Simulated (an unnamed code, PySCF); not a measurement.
CH7ClOSi3, SMILES O[C@H]1[SiH2][Si@@H](Cl)[SiH2]1.

Coordinates come from a PBE-D3(BJ)/def2-SVP optimisation. The structure was generated by enumeration; whether it is a known compound was not checked. The values are those of a single conformer.

Vertical ionisation energy (IE) and electron affinity (EA) in eV. Rows of orbital energies are one-electron estimates. Where ΔSCF, EOM or ADC give a negative EA the extra electron is unbound and the value depends on the basis.

| level | IE | EA |
|---|---|---|
| −ε(HOMO), −ε(LUMO), ωB97X/def2-TZVP (PySCF) | 9.42 | -0.88 |
| −ε(HOMO), −ε(LUMO), PBE/def2-TZVP (PySCF) | 6.21 | 2.06 |
| ΔSCF, PBE0/def2-SVPD (unnamed code), final states of multiplicity 2 and 2 | ___ | ___ |
| ΔSCF, PBE/def2-SVPD (unnamed code), final states of multiplicity 2 and 2 | 8.77 | -0.08 |

Question: Fill in the missing entries. (Estimate from the structure and the level; the computed values follow.)

Answer: 
- ΔSCF, PBE0/def2-SVPD (unnamed code), final states of multiplicity 2 and 2, IE: 9.05
- ΔSCF, PBE0/def2-SVPD (unnamed code), final states of multiplicity 2 and 2, EA: -0.21

Question: What vertical singlet–triplet gap does ΔSCF give with PBE0/def2-SVPD (unnamed code) and with PBE/def2-SVPD (unnamed code)? (Estimate from the structure and the level; the computed values follow.)

Answer: 4.19 and 3.94 eV (triplet above singlet where positive).
